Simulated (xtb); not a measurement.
xtb input (GFN1-xTB):

```bash
xtb mol.xyz --gfn 1 --opt tight --chrg 0 --uhf 0
```
mol.xyz:
```
6

Al    -0.00121496    -0.01498404     1.29421651
Al     0.00121496     0.01498404    -1.29421651
H      1.34717406    -0.03150224     2.13754455
H     -1.35118512    -0.01796590     2.13516815
H      0.00875948     1.37382376    -2.12073067
H     -0.00474843    -1.32435563    -2.15198203
```

End of the output:

```
[...]
         ::                     SUMMARY                     ::
         :::::::::::::::::::::::::::::::::::::::::::::::::::::
         :: total energy              -4.672317552509 Eh    ::
         :: gradient norm              0.000001775609 Eh/a0 ::
         :: HOMO-LUMO gap              4.306428724229 eV    ::
         ::.................................................::
         :: SCC energy                -4.687948493544 Eh    ::
         :: -> electrostatic           0.014383063597 Eh    ::
         :: repulsion energy           0.016718871473 Eh    ::
         :: dispersion energy         -0.001087930438 Eh    ::
         :: halogen bond corr.         0.000000000000 Eh    ::
         :: add. restraining           0.000000000000 Eh    ::
         :: total charge               0.000000000000 e     ::
         :::::::::::::::::::::::::::::::::::::::::::::::::::::

           -------------------------------------------------
          |                Property Printout                |
           -------------------------------------------------

    * Orbital Energies and Occupations

         #    Occupation            Energy/Eh            Energy/eV
      -------------------------------------------------------------
         1        2.0000           -0.5295148             -14.4088
         2        2.0000           -0.5274812             -14.3535
         3        2.0000           -0.4406429             -11.9905
         4        2.0000           -0.4406429             -11.9905
         5        2.0000           -0.4016213             -10.9287 (HOMO)
         6                         -0.2433630              -6.6222 (LUMO)
         7                         -0.2115116              -5.7555
         8                         -0.2115116              -5.7555
         9                         -0.1372220              -3.7340
        10                         -0.0819767              -2.2307
        11                         -0.0739278              -2.0117
        12                         -0.0739278              -2.0117
        13                         -0.0417630              -1.1364
        14                         -0.0381229              -1.0374
        15                         -0.0210668              -0.5733
        16                         -0.0210668              -0.5733
       ...                                ...                  ...
        26                          1.8033186              49.0708
      -------------------------------------------------------------
                  HL-Gap            0.1582583 Eh            4.3064 eV
             Fermi-level           -0.3224921 Eh           -8.7755 eV

  Mulliken/CM5 charges         n(s)   n(p)   n(d)
     1Al    0.32606  0.19121   1.404  1.108  0.163
     2Al    0.32606  0.19121   1.404  1.108  0.163
     3H    -0.16303 -0.09560   1.163  0.000  0.000
     4H    -0.16303 -0.09560   1.163  0.000  0.000
     5H    -0.16303 -0.09560   1.163  0.000  0.000
     6H    -0.16303 -0.09560   1.163  0.000  0.000

Wiberg/Mayer (AO) data.
largest (>0.10) Wiberg bond orders for each atom

 ---------------------------------------------------------------------------
     #   Z sym  total        # sym  WBO       # sym  WBO       # sym  WBO
 ---------------------------------------------------------------------------
     1  13 Al   2.668 --     2 Al   0.897     3 H    0.793     4 H    0.793
     2  13 Al   2.668 --     1 Al   0.897     5 H    0.793     6 H    0.793
     3   1 H    0.969 --     1 Al   0.793
     4   1 H    0.969 --     1 Al   0.793
     5   1 H    0.969 --     2 Al   0.793
     6   1 H    0.969 --     2 Al   0.793
 ---------------------------------------------------------------------------
Note: The following floating-point exceptions are signalling: IEEE_DENORMAL
normal termination of xtb

Topologies differ in total number of bonds
Writing topology from bond orders to xtbtopo.mol

 dipole moment from electron density (au)
     X       Y       Z
  -0.0000  -0.0000  -0.0000  total (Debye):    0.000

           -------------------------------------------------
          |                Geometry Summary                 |
           -------------------------------------------------

      molecular mass/u    :       57.9948401
   center of mass at/Å    :       -0.0000000      -0.0000000      -0.0000000
  moments of inertia/u·Å² :        0.6630577E+01   0.1031885E+03   0.1031885E+03
rotational constants/cm⁻¹ :        0.2542408E+01   0.1633673E+00   0.1633673E+00

 * 5 selected distances

     #   Z          #   Z                                           value/Å
     1  13 Al       2  13 Al                                      2.4372224 (max)
     1  13 Al       3   1 H                                       1.6225099
     1  13 Al       4   1 H                                       1.6225099
     2  13 Al       5   1 H                                       1.6225099
     2  13 Al       6   1 H                                       1.6225099 (min)

 * 2 distinct bonds (by element types)

   Z      Z             #   av. dist./Å        max./Å        min./Å
   1 H   13 Al          4     1.6225099     1.6225099     1.6225099
  13 Al  13 Al          1     2.4372224     2.4372224     2.4372224

optimized geometry written to: xtbopt.xyz

           -------------------------------------------------
          | TOTAL ENERGY               -4.672317552509 Eh   |
          | GRADIENT NORM               0.000001775609 Eh/α |
          | HOMO-LUMO GAP               4.306428724229 eV   |
           -------------------------------------------------

------------------------------------------------------------------------
------------------------------------------------------------------------
 total:
 SCF:
 ANC optimizer:
```
